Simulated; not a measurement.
CH$_{5}$FSi$_{2}$. Charge 0, multiplicity 1. The bonds changed during the relaxation, so this is another structure than the one it started from.

Cartesian coordinates in Å:
```
F -0.633 -1.994 1.513
Si -1.170 -1.724 0.008
C 0.221 -0.616 -0.603
Si 0.091 1.116 0.124
H -1.333 1.557 0.139
H 0.166 -0.535 -1.695
H 1.199 -1.021 -0.319
H 0.594 1.122 1.520
H 0.863 2.095 -0.686
```

Q: What are the harmonic wavenumbers in cm⁻¹ at PBE0-D4/def2-TZVP (finite differences of forces, unscaled)? (An estimate is asked.)

A: The calculation gave: 26, 71, 134, 293, 513, 552, 653, 718, 729, 831, 931, 938, 949, 953, 1005, 1371, 2204, 2225, 2243, 3045, 3115.

Q: Is this a minimum?

A: Yes, all 21 modes are real.

Q: Give the ideal-gas thermochemistry at 298.15 K and 1 bar (rigid rotor, harmonic oscillator; point group C1, symmetry number 1).

A: Zero-point energy 140.6 kJ/mol; H(298) − E = 160.5 kJ/mol; entropy 348.5 J/(mol·K), of which translation 165.3, rotation 110.2, vibration 72.9; G(298) − E = 56.6 kJ/mol. Modes under 100 cm⁻¹ are hindered rotations or soft bends, so the harmonic entropy is rough.

Q: And at 400, 500, 600, 800 and 1000 K?

A: 
```json
{"T (K)": "400", "H − E (kJ/mol)": "171.4", "S (J/mol/K)": "379.8", "G − E (kJ/mol)": "19.5"}
{"T (K)": "500", "H − E (kJ/mol)": "183.8", "S (J/mol/K)": "407.3", "G − E (kJ/mol)": "-19.9"}
{"T (K)": "600", "H − E (kJ/mol)": "197.4", "S (J/mol/K)": "432.1", "G − E (kJ/mol)": "-61.9"}
{"T (K)": "800", "H − E (kJ/mol)": "227.4", "S (J/mol/K)": "475.2", "G − E (kJ/mol)": "-152.7"}
{"T (K)": "1000", "H − E (kJ/mol)": "260.2", "S (J/mol/K)": "511.7", "G − E (kJ/mol)": "-251.5"}
```

Q: Rotational constants (cm⁻¹)?

A: 0.3057, 0.0791, 0.07067.

Wall-clock times of runs on this molecule (9 atoms): PBE0-D4/def2-TZVP relaxation, 38 s; PBE0-D4/def2-TZVP vibrational analysis, 69 s. They ran on 2 threads of Intel Xeon Platinum 8581C. The hosts were shared with other jobs. The program was a development build.
